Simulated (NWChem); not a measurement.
```json
[
 {"": "A", "SMILES": "[GaH2][PH2]", "formula": "GaPH4", "geometry optimised at": "PBE0/def2-SVP"},
 {"": "B", "SMILES": "[Cl][AlH][CH3]", "formula": "CH4AlCl", "geometry optimised at": "B3LYP/6-31G* (spherical d)"},
 {"": "C", "SMILES": "C[S][GaH2]", "formula": "CH5GaS", "geometry optimised at": "PBE-D3(BJ)/def2-SVP"},
 {"": "D", "SMILES": "[Br][Mg][Br]", "formula": "MgBr2", "geometry optimised at": "PBE0/def2-SVP"}
]
```

### Question
Rank by dipole moment, lowest first, as NWChem gives it at PBE0/aug-pcseg-1. Flexible species stand in one conformer each, which need not be the lowest.

### Answer
D (0.00 D), A (0.76 D), C (1.48 D), B (2.05 D)
